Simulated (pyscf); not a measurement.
•H₂C–CH₂–CH₂–CH=CH₂ → cyclic C₅H₉ (SMILES [CH]1CCCC1) [doublet], a ring closure (doublet surface; none broken, C–C formed). Single points on ωB97X-D3(BJ)/def2-SVP structures (PySCF, gas phase). Energies in eV from one relaxed conformer of the reactant, not its lowest: the descent from the saddle ends in another that lies slightly lower at the level of the structures.

Small-basis levels: PySCF, no dispersion term, spherical d functions. AM1 to PM7: differences of heats of formation from MOPAC, which are fitted to 298 K values and so differ in kind from electronic energies by zero-point and thermal terms. GFN2-xTB: tblite. Open shells are spin-unrestricted. 

| level | barrier | reaction energy |
|---|---|---|
| HF/6-31G* | 0.85 | -0.85 |
| B3LYP/LANL2DZ | 0.72 | -0.81 |
| B3LYP/6-31G* | 0.68 | -0.90 |
| PBE/def2-SVP | 0.52 | -1.04 |
| B3LYP/def2-SVP | 0.70 | -0.88 |
| GFN2-xTB | 0.33 | -1.47 |
| AM1 | 0.62 | -1.14 |
| PM3 | 0.66 | -1.20 |
| PM6 | 0.75 | -1.00 |
| ωB97M-D3(BJ)/def2-TZVP | 0.71 | -0.90 |

Against the last row the barrier runs from -0.37 (GFN2-xTB) to +0.14 eV (HF/6-31G*). ωB97M-D3(BJ)/def2-TZVP has limits of its own. This is the saddle that the search found; another between the same sides may lie lower.
